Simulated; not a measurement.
Program: an electronic-structure code. Geometries: PBE0-D4/def2-TZVP. ΔE: electronic, gas phase. CCSD(T)/CBS is the MP2 limit (def2-TZVPP, def2-QZVPP) plus CCSD(T) − MP2 in def2-TZVPP, frozen cores. DFT in def2-TZVPP. B3LYP here is the variant with VWN-RPA as its local correlation; programs differ in this. For Sc outer-core shells are correlated without core-valence functions, which leaves a few kJ/mol of doubt a bond. Scalar relativity is left out up to krypton. One conformer a species, not always the lowest.

`CN[SiH2]N` + `[NH2][Sc]([O][SiH3])[O][SiH3]` → `CN[SiH](N)[SiH3]` + `[NH2][Sc]([OH])[O][SiH3]`  (redistribution)

Problem. Is it downhill or uphill in electronic energy at CCSD(T)/CBS, and by how much? (Estimate.)

Solution. The calculation gave: Uphill: ΔE = +120.4 kJ/mol.

Problem. What do these levels give: PBE-D4, B3LYP-D4, PBE, CCSD(T)/def2-TZVPP, HF/def2-QZVPP, CCSD/CBS(def2)? (Best estimate.)

Solution. Computed: PBE-D4 89.9, B3LYP-D4 115.4, PBE 92.9, CCSD(T)/def2-TZVPP 120.1, HF/def2-QZVPP 153.6, CCSD/CBS(def2) 124.5 kJ/mol.

Largest T1 diagnostic among the species: 0.015.

In def2-TZVPP, CCSD(T) changes the Hartree–Fock value by −30.6 kJ/mol (the triples alone add −4.1 kJ/mol) and MP2 changes it by −24.2 kJ/mol. The D4 term adds −4.9 kJ/mol with B3LYP and −2.8 kJ/mol with PBE0; it sums over pairs of atoms, weighted by their polarisabilities, and B3LYP, whose exchange is more repulsive, gets the larger term. From PBE to PBE0 (25 % exact exchange), in def2-TZVPP and without D4, ΔE moves by +9.9 kJ/mol.

Wall times of runs on species here (11 to 15 atoms): PBE0-D4/def2-TZVPP single point (4 runs), 2 to 7 s each on 2 to 4 threads, plus one NVIDIA H100 GPU for 3 of the runs; PBE0-D4/def2-TZVP vibrational analysis (3 runs), 63 s to 2.5 min each on 2 to 4 threads, plus one NVIDIA H100 GPU for 2 of the runs. They ran on AMD EPYC 7B13 or AMD EPYC 7R13. The hosts and some GPUs were shared with other jobs. The program was a development build.
